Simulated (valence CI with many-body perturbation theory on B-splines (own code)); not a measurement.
# Bk⁸⁴⁺: calculated level list

Computed by valence CI with perturbative core correlation (CI+MBPT): three valence electrons over a frozen Dirac-Fock core [Ne], a basis of 11 s, 11 p, 10 d, 8 f, 5 g, 2 h functions for each j, with the one-electron correlation potential Σ1, the two-electron term Σ2, the three-electron term Σ3, Breit, model QED; selected CI, second order for the rest, scaled by the run's own slope (own B-spline code, finite nucleus).

The last digits are not significant, and no measured levels were compared; by estimate large intervals hold to a few tenths of a per cent, small ones and those within an open d or f shell to about a per cent.

Levels 136 to 157 of 157, with energies above the lowest level, (3s^2 3p1/2) J=1/2. "Leading %" is the weight of the configuration and term that name the level; weights of strongly mixed levels are sums over their largest components and can fall short. In the jj column 3d3/2^4 stands for four electrons in 3d with j = 3/2.

```tsv
No.	Configuration	Term	J	E (eV)	Leading %	g	Leading jj	Second component
136	3d3	2D	5/2	5930.3	53	1.178	3d3/2^2 3d5/2 (99 %)	25 % 3d3 2F
137	3s2.4s	2S	1/2	6046.3	99	1.983	3s^2 4s (99 %)	
138	3d3	4F	7/2	6156.3	74	1.126	3d3/2 3d5/2^2 (100 %)	25 % 3d3 2G
139	3d3	4F	9/2	6162.3	47	1.112	3d3/2 3d5/2^2 (100 %)	39 % 3d3 2H
140	3s2.4p	2P°	1/2	6163.8	99	0.654	3s^2 4p1/2 (99 %)	
141	3d3	2H	11/2	6173.8	100	1.067	3d3/2 3d5/2^2 (100 %)	
142	3d3	4P	3/2	6174.0	40	1.074	3d3/2 3d5/2^2 (100 %)	36 % 3d3 2D
143	3d3	4P	5/2	6178.1	46	1.321	3d3/2 3d5/2^2 (100 %)	34 % 3d3 2D
144	3d3	2P	1/2	6178.6	55	1.546	3d3/2 3d5/2^2 (100 %)	45 % 3d3 4P
145	3d3	2F	7/2	6191.0	73	1.059	3d3/2 3d5/2^2 (100 %)	24 % 3d3 2G
146	3d3	2F	5/2	6194.1	49	1.057	3d3/2 3d5/2^2 (100 %)	36 % 3d3 2D
147	3d3	2D	3/2	6228.1	86	0.827	3d3/2 3d5/2^2 (99 %)	10 % 3d3 2P
148	3s.3p.4s	4P°	1/2	6272.7	84	2.336	3s 3p1/2 4s (99 %)	15 % 3s.3p.4s 2P°
149	3s.3p.4s	4P°	3/2	6293.1	58	1.534	3s 3p1/2 4s (100 %)	42 % 3s.3p.4s 2P°
150	3s.3p.4s	2P°	1/2	6311.3	95	0.726	3s 3p1/2 4s (100 %)	5 % 3s.3p.4s 4P°
151	3s.3p.4p	4D	1/2	6381.1	71	0.284	3s 3p1/2 4p1/2 (100 %)	20 % 3s.3p.4p 2P
152	3s.3p.4p	4D	3/2	6401.8	38	1.089	3s 3p1/2 4p1/2 (100 %)	35 % 3s.3p.4p 2D
153	3s.3p.4p	4P	1/2	6426.3	44	1.900	3s 3p1/2 4p1/2 (100 %)	31 % 3s.3p.4p 2S
154	3d3	2G	9/2	6446.7	46	1.165	3d5/2^3 (100 %)	44 % 3d3 4F
155	3d3	2P	3/2	6470.6	46	1.163	3d5/2^3 (100 %)	35 % 3d3 2D
156	3d3	2D	5/2	6485.9	56	1.166	3d5/2^3 (99 %)	20 % 3d3 2F
157	3p2.4s	4P	1/2	6581.2	45	1.981	3p1/2^2 4s (99 %)	32 % 3p2.4s 2S
```

The calculation behind this took 51 s (wall time) on one thread of Intel Xeon Platinum 8559C (Emerald Rapids). The host was shared, so the time is rough.
